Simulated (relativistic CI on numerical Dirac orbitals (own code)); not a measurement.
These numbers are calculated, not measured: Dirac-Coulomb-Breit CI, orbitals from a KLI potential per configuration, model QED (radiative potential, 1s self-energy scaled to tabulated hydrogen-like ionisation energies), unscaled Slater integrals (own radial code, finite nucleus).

The strongest absorption lines from the ground level of an ion, among the configurations computed and to levels below about 37.1 eV (vacuum wavelength in nm, gf): 40.804 (0.014), 44.367 (0.062), 51.760 (0.071), 55.634 (0.026), 61.999 (0.62).

Question: Which ion is it?
A. Ds⁴⁺
B. Ds⁸⁺
C. Ds⁶⁺
D. Sg²⁺

Answer: C. Ds⁶⁺ has 104 electrons and the ground level 6p6.6d4 3P_0; the strongest line goes to 6p6.6d3.7p 3D°_1. The pattern of lines fixes the number of electrons, and along that sequence the line energies rise steadily with the charge (about as its square where n changes within one kind of shell, about linearly where n is kept but much faster in heavy ions where fine structure, which grows about as Z⁴, sets the gap, and irregularly where shells cross), which fixes Z. Configurations outside the model, such as inner-shell arrays, can give stronger lines. At this charge configurations can still be misplaced by up to about 7 % of their energy. Terms inside the open d or f shell come out 10 to 20 % too wide with unscaled integrals. Levels and lines within the n = 5 or 6 shells can be off by up to 10 % or somewhat more, and those that change n by about 2 %, since core polarisation is missing.

LS names give the leading component of a level, which can be under half, so a name can repeat, a term be missing and a line seem to break the LS rules.

Cost: the run behind this took 7.7 s of wall time on one thread of Arm Neoverse N1. The host was shared with other jobs.
